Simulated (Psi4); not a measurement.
Two rigid molecules brought together: C3H6O ··· H2Se (SMILES CC(C)=O and [SeH2]). Monomers: optimised at B3LYP-D3(BJ) (def2-TZVP), held rigid. Orientation: lowest of the rigid-body minima from ten starts at GFN2-xTB. The monomers approach along the line of their centres of mass (distance R); nothing else relaxes.

Levels: PBE/def2-TZVP, counterpoise-corrected (Psi4); PBE0/def2-TZVP, counterpoise-corrected (Psi4); PBE-D3(BJ)/def2-TZVP, counterpoise-corrected (Psi4); SAPT0/jun-cc-pVDZ, frozen core (Psi4).

Interaction energies in kcal/mol:

```json
[
 {"R / Å": "3.25", "PBE/def2-TZVP": "12.60", "PBE0/def2-TZVP": "13.08", "PBE-D3(BJ)/def2-TZVP": "10.86"},
 {"R / Å": "3.48", "PBE/def2-TZVP": "3.99", "PBE0/def2-TZVP": "4.22", "PBE-D3(BJ)/def2-TZVP": "2.37"},
 {"R / Å": "3.67", "PBE/def2-TZVP": "0.69", "PBE0/def2-TZVP": "0.82", "PBE-D3(BJ)/def2-TZVP": "-0.77"},
 {"R / Å": "3.83", "PBE/def2-TZVP": "-0.66", "PBE0/def2-TZVP": "-0.56", "PBE-D3(BJ)/def2-TZVP": "-1.98"},
 {"R / Å": "4.09", "PBE/def2-TZVP": "-1.45", "PBE0/def2-TZVP": "-1.37", "PBE-D3(BJ)/def2-TZVP": "-2.54"},
 {"R / Å": "4.35", "PBE/def2-TZVP": "-1.47", "PBE0/def2-TZVP": "-1.39", "PBE-D3(BJ)/def2-TZVP": "-2.35"},
 {"R / Å": "4.65", "PBE/def2-TZVP": "-1.21", "PBE0/def2-TZVP": "-1.14", "PBE-D3(BJ)/def2-TZVP": "-1.87"},
 {"R / Å": "5.16", "PBE/def2-TZVP": "-0.73", "PBE0/def2-TZVP": "-0.68", "PBE-D3(BJ)/def2-TZVP": "-1.13"},
 {"R / Å": "5.89", "PBE/def2-TZVP": "-0.33", "PBE0/def2-TZVP": "-0.31", "PBE-D3(BJ)/def2-TZVP": "-0.51"},
 {"R / Å": "6.85", "PBE/def2-TZVP": "-0.12", "PBE0/def2-TZVP": "-0.12", "PBE-D3(BJ)/def2-TZVP": "-0.19"},
 {"R / Å": "8.17", "PBE/def2-TZVP": "-0.04", "PBE0/def2-TZVP": "-0.04", "PBE-D3(BJ)/def2-TZVP": "-0.07"}
]
```

Question: What does SAPT0/jun-cc-pVDZ give at the same points?

Answer: 3.25: 12.41; 3.48: 3.05; 3.67: -0.47; 3.83: -1.83; 4.09: -2.44; 4.35: -2.23; 4.65: -1.75; 5.16: -1.03; 5.89: -0.48; 6.85: -0.20; 8.17: -0.07 (kcal/mol).
